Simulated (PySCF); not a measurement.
**Assignment exercise: C₅H₁₂OSi**

Cartesian coordinates in Å; atom numbers follow the order of the lines, from 1:
```xyz
19

C     2.5629   -0.2256    0.2759
C     1.3763   -0.4183   -0.6615
C     0.1545    0.3772   -0.2213
C    -1.0511    0.2355   -1.1841
Si   -2.2122   -0.2484    0.2535
O    -3.3719    0.8044    0.7018
C    -0.4974   -0.1329    1.0882
H     2.8605    0.8208    0.3015
H     2.3069   -0.5319    1.2874
H     3.4140   -0.8161   -0.0563
H     1.1126   -1.4784   -0.7064
H     1.6614   -0.1037   -1.6695
H     0.4400    1.4281   -0.1208
H    -1.2723    1.1450   -1.7406
H    -0.8842   -0.5498   -1.9182
H    -2.9621   -1.4921    0.2343
H    -3.1884    1.7351    0.8046
H    -0.3789    0.5497    1.9284
H    -0.0804   -1.0893    1.3958
```

- shielding tensors at PBE0/pcSseg-1 (GIAO)
- GFN2-xTB geometry
- run in PySCF
- no relativistic terms, isolated molecule, equivalent nuclei averaged, single conformer

References, each an isolated molecule treated in the same way: $^{13}$C (σ = 186.93 ppm), $^{1}$H (σ = 31.72 ppm) vs TMS.

Task: Assign these signals to the numbered atoms. $^{13}$C{$^{1}$H} NMR (computed): δ 38.7 (CH2), 33.0 (CH), 31.6 (CH2), 15.1 (CH3).

Result: 
| δ (ppm) | atoms | environment | reason |
| --- | --- | --- | --- |
| 38.7 | C2 | sp3 CH2 | a saturated carbon with 2 carbon neighbours and no heteroatom attached |
| 33.0 | C3 | sp3 CH in a ring | a saturated carbon with 3 carbon neighbours and no heteroatom attached |
| 31.6 | C4/C7 | sp3 CH2 bonded to Si | – |
| 15.1 | C1 | methyl carbon | aliphatic region, no heteroatom directly attached |

C3 and C4/C7 lie closer than the usual error of such a calculation, so a measured spectrum could show them in the other order.

Task: Assign these signals to the numbered atoms. $^{1}$H NMR (300 MHz, computed): δ 5.29 (m, 1H), 1.87 (m, 1H), 1.77 (m, 2H), 1.50 (br s, 1H), 1.33 (m, 2H), 1.13 (m, 2H), 0.92 (t, 3H).

Result: 
5.29 → H16, hydrogen on a silicon bonded to 2 C, O, in a 4-membered ring
1.87 → H13, hydrogen on an sp3 CH in a ring
1.77 → H14/H18, hydrogen on an sp3 CH2 bonded to Si
1.50 → H17, hydrogen on an oxygen bonded to Si: labile proton, position sensitive to the medium
1.33 → H11/H12, hydrogen on an sp3 CH2: far from electronegative atoms and π systems
1.13 → H15/H19, hydrogen on an sp3 CH2 bonded to Si
0.92 → H8/H9/H10, hydrogen on a methyl carbon: far from electronegative atoms and π systems

H13 and H14/H18 lie closer than the usual error of such a calculation, so a measured spectrum could show them in the other order.

The OH or NH signal is concentration- and solvent-dependent in practice; the value given is the gas-phase one. Shifts are as computed. Against solution values, carbons near 30 ppm lie about +3 ppm off and those near 130 ppm about +5 ppm. Of 1211 compounds with measured shifts, 218 miss one by over three times the rms of a fit or turn the order of signals round; such compounds aren't used in these exercises. No couplings were computed; multiplicities are counted from neighbouring protons, with m where these are inequivalent, close in shift, in a saturated or five-membered ring or joined by F or P, and br s for small geminal =CH2 splittings.

The PBE0/pcSseg-1 NMR shielding run behind this (19 atoms in its input) needed 51 s (wall time) on one thread of Arm Neoverse N1, with a peak memory of 0.84 GiB. The host was shared with other jobs, which can slow a run.
